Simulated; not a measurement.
The multiplicity was assumed; other spin states weren't computed.

# titanyl phthalocyanine (charge 0, multiplicity 1)

Calculation: PBE0-D3(BJ)/def2-SVP // PBE-D3(BJ)/def2-SVP.

```json
{
  "HOMO": "-5.54 eV",
  "dipole_moment": "3.09 D",
  "LUMO": "-3.22 eV",
  "HOMO–LUMO gap": "2.32 eV",
  "charge on the central atom (Mulliken)": "1.06 e",
  "total_energy": "-2588.6046 Ha",
  "cost": "roughly 15 core-minutes"
}
```

Bonded distances (Å): Ti1–N2 2.091, Ti1–N16 2.091, Ti1–N30 2.091, Ti1–N44 2.091, Ti1–O58 1.614, N2–C4 1.385, N2–C5 1.385, N3–C4 1.330, N3–C19 1.330, C4–C6 1.463, C5–C7 1.463, C5–N45 1.330, C6–C7 1.418, C6–C8 1.402, C7–C9 1.402, C8–C10 1.403, C8–H12 1.100, C9–C11 1.403, C9–H13 1.100, C10–C11 1.415, C10–H14 1.101, C11–H15 1.101, N16–C18 1.385, N16–C19 1.385, N17–C18 1.330, N17–C33 1.330, C18–C20 1.463, C19–C21 1.463, C20–C21 1.418, C20–C22 1.402, C21–C23 1.402, C22–C24 1.403, C22–H26 1.100, C23–C25 1.403, C23–H27 1.100, C24–C25 1.415, C24–H28 1.101, C25–H29 1.101, N30–C32 1.385, N30–C33 1.385, N31–C32 1.330, N31–C47 1.330, C32–C34 1.463, C33–C35 1.463, C34–C35 1.418, C34–C36 1.402, C35–C37 1.402, C36–C38 1.403, C36–H40 1.100, C37–C39 1.403, C37–H41 1.100, C38–C39 1.415, C38–H42 1.101, C39–H43 1.101, N44–C46 1.385, N44–C47 1.385, N45–C46 1.330, C46–C48 1.463, C47–C49 1.463, C48–C49 1.418, C48–C50 1.402, C49–C51 1.402, C50–C52 1.403, C50–H54 1.100, C51–C53 1.403, C51–H55 1.100, C52–C53 1.415, C52–H56 1.101, C53–H57 1.101. Bond angles (°): N2–Ti1–N16 84.8, N2–Ti1–N30 145.0, N2–Ti1–N44 84.8, N2–Ti1–O58 107.5, N16–Ti1–N30 84.8, N16–Ti1–N44 145.0, N16–Ti1–O58 107.5, N30–Ti1–N44 84.8, N30–Ti1–O58 107.5, N44–Ti1–O58 107.5, Ti1–N2–C4 124.6, Ti1–N2–C5 124.6, C4–N2–C5 109.1, C4–N3–C19 124.5, N2–C4–N3 127.4, N2–C4–C6 108.8, N3–C4–C6 123.7, N2–C5–C7 108.8, N2–C5–N45 127.4, C7–C5–N45 123.7, C4–C6–C7 106.6, C4–C6–C8 132.2, C7–C6–C8 121.2, C5–C7–C6 106.6, C5–C7–C9 132.2, C6–C7–C9 121.2, C6–C8–C10 117.6, C6–C8–H12 120.4, C10–C8–H12 122.0, C7–C9–C11 117.6, C7–C9–H13 120.4, C11–C9–H13 122.0, C8–C10–C11 121.2, C8–C10–H14 119.6, C11–C10–H14 119.2, C9–C11–C10 121.2, C9–C11–H15 119.6, C10–C11–H15 119.2, Ti1–N16–C18 124.6, Ti1–N16–C19 124.6, C18–N16–C19 109.1, C18–N17–C33 124.5, N16–C18–N17 127.4, N16–C18–C20 108.8, N17–C18–C20 123.7, N3–C19–N16 127.4, N3–C19–C21 123.7, N16–C19–C21 108.8, C18–C20–C21 106.6, C18–C20–C22 132.2, C21–C20–C22 121.2, C19–C21–C20 106.6, C19–C21–C23 132.2, C20–C21–C23 121.2, C20–C22–C24 117.6, C20–C22–H26 120.4, C24–C22–H26 122.0, C21–C23–C25 117.6, C21–C23–H27 120.4, C25–C23–H27 122.0, C22–C24–C25 121.2, C22–C24–H28 119.6, C25–C24–H28 119.2, C23–C25–C24 121.2, C23–C25–H29 119.6, C24–C25–H29 119.2, Ti1–N30–C32 124.6, Ti1–N30–C33 124.6, C32–N30–C33 109.1, C32–N31–C47 124.5, N30–C32–N31 127.4, N30–C32–C34 108.8, N31–C32–C34 123.7, N17–C33–N30 127.4, N17–C33–C35 123.7, N30–C33–C35 108.8, C32–C34–C35 106.6, C32–C34–C36 132.2, C35–C34–C36 121.2, C33–C35–C34 106.6, C33–C35–C37 132.2, C34–C35–C37 121.2, C34–C36–C38 117.6, C34–C36–H40 120.4, C38–C36–H40 122.0, C35–C37–C39 117.6, C35–C37–H41 120.4, C39–C37–H41 122.0, C36–C38–C39 121.2, C36–C38–H42 119.6, C39–C38–H42 119.2, C37–C39–C38 121.2, C37–C39–H43 119.6, C38–C39–H43 119.2, Ti1–N44–C46 124.6, Ti1–N44–C47 124.6, C46–N44–C47 109.1, C5–N45–C46 124.5, N44–C46–N45 127.4, N44–C46–C48 108.8, N45–C46–C48 123.7, N31–C47–N44 127.4, N31–C47–C49 123.7, N44–C47–C49 108.8, C46–C48–C49 106.6, C46–C48–C50 132.2, C49–C48–C50 121.2, C47–C49–C48 106.6, C47–C49–C51 132.2, C48–C49–C51 121.2, C48–C50–C52 117.6, C48–C50–H54 120.4, C52–C50–H54 122.0, C49–C51–C53 117.6, C49–C51–H55 120.4, C53–C51–H55 122.0, C50–C52–C53 121.2, C50–C52–H56 119.6, C53–C52–H56 119.2, C51–C53–C52 121.2, C51–C53–H57 119.6, C52–C53–H57 119.2.
